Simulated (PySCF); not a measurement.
Calculation: PBE-D3(BJ)/def2-TZVP // B3LYP-D3(BJ)/def2-TZVP (PySCF 2.14.0). Gas-phase values, no solvent. One relaxed conformer stands for a flexible species; it need not be the lowest. 

Reference species (SMILES): `C(=O)BB` (neutral, multiplicity 1).

The HOMO–LUMO gap is 2.71 eV. The S1 oscillator strength is 0.012 and the HOMO comes out as -5.82 eV.

Changed species: `BCB=O`.

**Question.** Predict the effect on the HOMO–LUMO gap, S1 oscillator strength and HOMO.

**Answer.** the HOMO–LUMO gap rises by 2.44 eV, to 5.15 eV; the S1 oscillator strength falls by 0.011, to 0.001; the HOMO falls by 2.39 eV, to -8.21 eV.
